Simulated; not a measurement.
Results of a calculation; reference values are marked as such.
Valence configurations of Rg I (all share [Rn]). Code: a radial shooting solver on a logarithmic mesh with Libxc functionals. Model: Dirac Kohn-Sham, LDA (Slater exchange, Perdew-Wang correlation), spin-unpolarised, spherical densities, point nucleus; open shells are shared between the two j in proportion to 2j + 1. Energies are relative to 5f14 6d10 7s1; eigenvalues in eV.

| valence | E (eV) | e(5f5/2) | e(5f7/2) | e(6d3/2) | e(6d5/2) | e(7p1/2) |
|---|---|---|---|---|---|---|
| 5f14 6d10 7s1 | 0.000 | -65.539 | -59.709 | -8.399 | -5.656 | - |
| 5f14 6d8 7s1 7p2 | 14.420 | -73.369 | -67.532 | -14.598 | -11.483 | -5.762 |
| 5f14 6d10 7p1 | 7.806 | -67.878 | -62.048 | -10.598 | -7.780 | -4.052 |
| 5f12 6d10 7s1 7p2 | 139.75 | -86.426 | -80.292 | -17.029 | -13.423 | -5.958 |
| 5f14 6d9 7p2 | 15.081 | -71.577 | -65.743 | -13.488 | -10.486 | -5.461 |
| 5f14 6d9 7s2 | -1.864 | -67.121 | -61.288 | -9.392 | -6.536 | - |
| 5f14 6d9 7s1 7p1 | 6.298 | -69.509 | -63.676 | -11.613 | -8.682 | -4.319 |
| 5f13 6d10 7s2 | 56.925 | -73.421 | -67.440 | -10.389 | -7.284 | - |
| 5f13 6d10 7p2 | 74.300 | -77.996 | -72.014 | -14.634 | -11.390 | -5.547 |
| 5f13.5 6d10 7s1.5 | 27.570 | -69.426 | -63.520 | -9.356 | -6.434 | - |

A standard periodic table (an extrapolation for this element) lists [Rn] 5f14 6d10 7s1 as the ground configuration; this level of theory puts 5f14 6d9 7s2 lower, by 1.864 eV. The energies are those of spherical spin-averaged densities, not of single terms.

Timing: 10 timed runs behind this needed 0.25 to 0.27 s of wall time each (median 0.26 s), on one thread (processor not recorded).
